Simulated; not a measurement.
`NB(N)S` + CH₃OH → `COB(N)S` + NH₃  (ligand exchange at a B–N bond)

Gas-phase electronic energies from the program, PBE0-D4/def2-TZVP geometries. CCSD(T)/CBS adds triple-zeta CCSD(T) − MP2 to the extrapolated MP2 energy (def2 sets, frozen cores). This one scheme is used for every species. One conformer a species, not always the lowest.

```json
{"species": "`NB(N)S`", "SCS-MP2/def2-TZVPP energy (Eh)": "-534.91707"}
{"species": "CH₃OH", "SCS-MP2/def2-TZVPP energy (Eh)": "-115.52242"}
{"species": "`COB(N)S`", "SCS-MP2/def2-TZVPP energy (Eh)": "-593.99377"}
{"species": "NH₃", "SCS-MP2/def2-TZVPP energy (Eh)": "-56.45777"}
```

(1) Work out ΔE.

(2) What do rigid-rotor, harmonic-oscillator terms from PBE0-D4/def2-TZVP frequencies (298.15 K, 1 bar) make of the CCSD(T)/CBS value? (Estimate.)

Largest T1 diagnostic among the species: 0.012.

Results:

(1) ΔE = (-593.99377) + (-56.45777) − (-534.91707) − (-115.52242) = -0.01205 Eh = -7.6 kcal/mol. CCSD(T)/CBS gives -7.4 kcal/mol.

(2) Computed: ΔZPE = -0.3 kcal/mol, ΔH = -7.4 kcal/mol, ΔS = -17 J/(mol·K), ΔG = -6.2 kcal/mol.

At CCSD(T), def2-SVP lies −1.4 kcal/mol from the extrapolated value and def2-TZVPP −0.4 kcal/mol. Leaving LDA and LC-ωPBE aside and taking each functional with its dispersion term where it has one, the values, not all of them listed here, spread over 2.1 kcal/mol, from B97M-V to HSE06-D4. LDA lies −1.0 kcal/mol from PBE without D4.

Wall times of runs on species here (4 to 11 atoms): LC-wPBE/def2-TZVPP single point (2 runs), 0.75 to 2.6 s each; PBE0-D4/def2-TZVPP single point (4 runs), 0.46 to 3.2 s each; PBE0-D4/def2-TZVP relaxation (4 runs), 2.4 to 54 s each; PBE0-D4/def2-TZVP vibrational analysis (4 runs), 7.5 s to 2.3 min each. They ran on 2 to 4 threads of AMD EPYC 7R13 or Arm Neoverse V1 (where recorded). Some hosts were shared, so the times are rough. The program was a development build.
